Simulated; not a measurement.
Values are calculated unless marked as measured or tabulated.
Question: Fl, 114 electrons, occupied as [Rn] 5f14 6d10 7s2 7p2 (a chosen configuration; the ground configuration is not known). Code: a radial shooting solver on a logarithmic mesh with Libxc functionals. Model: scalar-relativistic Kohn-Sham, PBE, spin-polarised, spherical densities, finite nucleus; open shells are filled with parallel spins first (spin-orbit coupling, left out, can overturn this in heavy ions); Fermi nuclear charge, rms radius 6.1 fm (estimated from 0.836 A^(1/3) + 0.57 fm). Some entries of the table are withheld. Estimate them.

orbital,occ.,eigenvalue (eV),<1/r> (bohr^-1)
1s up,1,-201827.7,196.3
1s down,1,-201827.7,196.3
2s up,1,-41462.05,46.33
2s down,1,-41462.05,46.33
2p up,3,-30732.38,32.17
2p down,3,-30732.38,32.17
3s up,1,-11163.14,16.41
3s down,1,-11163.13,16.41
3p up,3,-8308.520,12.60
3p down,3,-8308.514,12.60
3d up,5,-6640.190,11.29
3d down,5,-6640.186,11.29
4s up,1,-3218.749,7.157
4s down,1,-3218.741,7.157
4p up,3,-2296.002,5.741
4p down,3,-2295.994,5.741
4d up,5,-1661.836,5.122
4d down,5,-1661.829,5.122
4f up,7,-1082.135,4.755
4f down,7,-1082.127,4.755
5s up,1,-850.8472,3.396
5s down,1,-850.8336,3.396
5p up,3,-542.4766,2.750
5p down,3,-542.4643,2.750
5d up,5,-309.9621,2.352
5d down,5,-309.9455,2.352
6s up,1,-162.2850,1.562
6s down,1,-162.2474,1.561
5f up,7,-98.3482,1.925
5f down,7,-98.3246,1.925
6p up,3,-77.4225,(1)
6p down,3,-77.3955,(2)
6d up,5,-17.1535,(3)
6d down,5,-16.9285,(4)
7s up,1,-15.7030,0.5872
7s down,1,-14.9808,0.5963
7p up,2,(5),0.3524
7p down,0,(6),0.3561

Answer: 
(1) 6p up <1/r> (bohr^-1): 1.195
(2) 6p down <1/r> (bohr^-1): 1.195
(3) 6d up <1/r> (bohr^-1): 0.8353
(4) 6d down <1/r> (bohr^-1): 0.8422
(5) 7p up eigenvalue (eV): -3.6285
(6) 7p down eigenvalue (eV): -2.4538

Timing: the calculation behind this took 6 s of wall time on one thread (processor not recorded).
